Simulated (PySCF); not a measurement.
## Do core-level shifts follow atomic charges?

Compound: C4H12GeSi.
Geometry (PBE0-D3(BJ)/def2-SVP, Å), atoms numbered from 1 in this order:
```xyz
18
C4H12GeSi angstrom
C      2.8794    0.7423   -0.4342
C      1.5790    0.6554   -0.7288
C      0.8715   -0.5675   -1.2005
Ge    -0.1245   -1.4214    0.2748
C     -1.2342   -0.0936    1.1978
Si    -2.4994    0.7629    0.1066
H      3.3136    1.6741   -0.0639
H      3.5542   -0.1124   -0.5535
H      0.9525    1.5462   -0.5875
H      0.1497   -0.3309   -1.9989
H      1.5772   -1.3164   -1.5930
H     -1.0262   -2.5448   -0.2850
H      0.8928   -2.0256    1.2669
H     -0.5636    0.6605    1.6425
H     -1.7529   -0.5962    2.0307
H     -1.8152    1.5153   -0.9925
H     -3.4142   -0.2399   -0.5227
H     -3.3284    1.7352    0.8852
```

Binding energies: delta-SCF UKS SCAN, pcX-2 on the ionised atom, pcseg-1 elsewhere, spin-free X2C in PySCF 2.14.0. Charges: PBE0/pcSseg-1 ground-state density, for the ionised atom.

| atom | environment | C 1s (eV) | Mulliken (e) | IAO (e) | Hirshfeld (e) | ESP (e) |
| --- | --- | --- | --- | --- | --- | --- |
| C1 | terminal =CH2 carbon | 289.83 | -0.164 | -0.331 | -0.114 | -0.558 |
| C5 | sp3 carbon bound to silicon | 289.86 | -0.803 | -0.792 | -0.241 | -0.428 |
| C3 | sp3 carbon bound to germanium | 290.27 | -0.435 | -0.500 | -0.147 | -0.328 |
| C2 | alkene CH carbon | 290.52 | -0.246 | -0.125 | -0.042 | -0.008 |

Give the correlation coefficient and slope of binding energy on charge for each scheme.

ESP: r = 0.94, slope 1.3 eV per e; Hirshfeld: r = 0.69, slope 2.8 eV per e; IAO: r = 0.63, slope 0.7 eV per e; Mulliken: r = 0.33, slope 0.4 eV per e. ESP charges have the highest r, on only 4 points.

The point-charge model writes a binding energy as kq + V + constant, with V the potential of the other atoms' charges at the site. What does it give with the Mulliken charges?

V = Σ 14.40 eV Å × q/r over all other atoms: +0.92 eV at C1, +8.85 eV at C5, +4.15 eV at C3, +0.13 eV at C2. Fitting binding energy − V to q gives k = 14.0 eV per e and leaves an rms residual of 0.94 eV, against 0.27 eV for the fit on q alone. The model has no term for differences in relaxation between sites.

Geometry: PBE0-D3(BJ)/def2-SVP, one conformer, isolated molecule.

Timing: of two timed runs behind this (inputs of 18 atoms), the shorter took 24 s of wall time and the longer 58 s, on one thread of Arm Neoverse V2. For example: PBE0/pcSseg-1 NMR shielding, 24 s. The hosts were shared with other jobs, which can slow a run.
